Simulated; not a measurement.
The tellurium ion Te2+, 50 electrons, occupied as [Kr] 4d9.5 5s2 5p2.5 (fractional occupations, a model configuration).

Method: scalar-relativistic Kohn-Sham, r2SCAN, spin-polarised, spherical densities, finite nucleus; open shells are filled with parallel spins first (spin-orbit coupling, left out, can overturn this in heavy ions); meta-GGA in the generalised Kohn-Sham scheme; Fermi nuclear charge, rms radius 4.7423 fm; computed with a radial shooting solver on a logarithmic mesh with Libxc functionals.

Energy parts (Ry):
| part | energy |
|---|---|
| total | -13586.95658 |
| kinetic | 14235.96951 |
| electron-nucleus | -32781.27060 |
| Hartree | 5309.01388 |
| exchange-correlation | -350.66936 |

Orbitals (lengths in bohr, moments of r in powers of bohr):
[
 {"orbital": "1s up", "occ.": "1", "eigenvalue (Ry)": "-2330.567", "<r^4>": "2.877e-06"},
 {"orbital": "1s down", "occ.": "1", "eigenvalue (Ry)": "-2330.556", "<r^4>": "2.877e-06"},
 {"orbital": "2s up", "occ.": "1", "eigenvalue (Ry)": "-360.1387", "<r^4>": "0.0004929"},
 {"orbital": "2s down", "occ.": "1", "eigenvalue (Ry)": "-360.1202", "<r^4>": "0.0004929"},
 {"orbital": "2p up", "occ.": "3", "eigenvalue (Ry)": "-323.2536", "<r^4>": "0.0003563"},
 {"orbital": "2p down", "occ.": "3", "eigenvalue (Ry)": "-323.2340", "<r^4>": "0.0003563"},
 {"orbital": "3s up", "occ.": "1", "eigenvalue (Ry)": "-73.57668", "<r^4>": "0.02125"},
 {"orbital": "3s down", "occ.": "1", "eigenvalue (Ry)": "-73.56764", "<r^4>": "0.02124"},
 {"orbital": "3p up", "occ.": "3", "eigenvalue (Ry)": "-61.50670", "<r^4>": "0.02244"},
 {"orbital": "3p down", "occ.": "3", "eigenvalue (Ry)": "-61.49369", "<r^4>": "0.02242"},
 {"orbital": "3d up", "occ.": "5", "eigenvalue (Ry)": "-43.29196", "<r^4>": "0.01995"},
 {"orbital": "3d down", "occ.": "5", "eigenvalue (Ry)": "-43.27162", "<r^4>": "0.01993"},
 {"orbital": "4s up", "occ.": "1", "eigenvalue (Ry)": "-14.13659", "<r^4>": "0.6389"},
 {"orbital": "4s down", "occ.": "1", "eigenvalue (Ry)": "-14.06952", "<r^4>": "0.6394"},
 {"orbital": "4p up", "occ.": "3", "eigenvalue (Ry)": "-10.36384", "<r^4>": "0.8893"},
 {"orbital": "4p down", "occ.": "3", "eigenvalue (Ry)": "-10.29879", "<r^4>": "0.8849"},
 {"orbital": "4d up", "occ.": "5", "eigenvalue (Ry)": "-4.83611", "<r^4>": "2.026"},
 {"orbital": "4d down", "occ.": "4.5", "eigenvalue (Ry)": "-4.76371", "<r^4>": "1.944"},
 {"orbital": "5s up", "occ.": "1", "eigenvalue (Ry)": "-2.62335", "<r^4>": "27.35"},
 {"orbital": "5s down", "occ.": "1", "eigenvalue (Ry)": "-2.39493", "<r^4>": "26.78"},
 {"orbital": "5p up", "occ.": "2.5", "eigenvalue (Ry)": "-1.80540", "<r^4>": "50.38"},
 {"orbital": "5p down", "occ.": "0", "eigenvalue (Ry)": "-1.55970", "<r^4>": "47.75"}
]

The highest occupied level is 5p up at -24.564 eV. The electron density at the nucleus is 2.349e+05 e/bohr^3 (large components only). The spin density at the nucleus is -2.737 e/bohr^3 (1s -0.616, 2s -0.363, 3s 0.772, 4s 1.024, 5s -3.554). Spin moment in Bohr magnetons: 3.

Timing: the calculation behind this needed 0.2 s on one thread (processor not recorded).
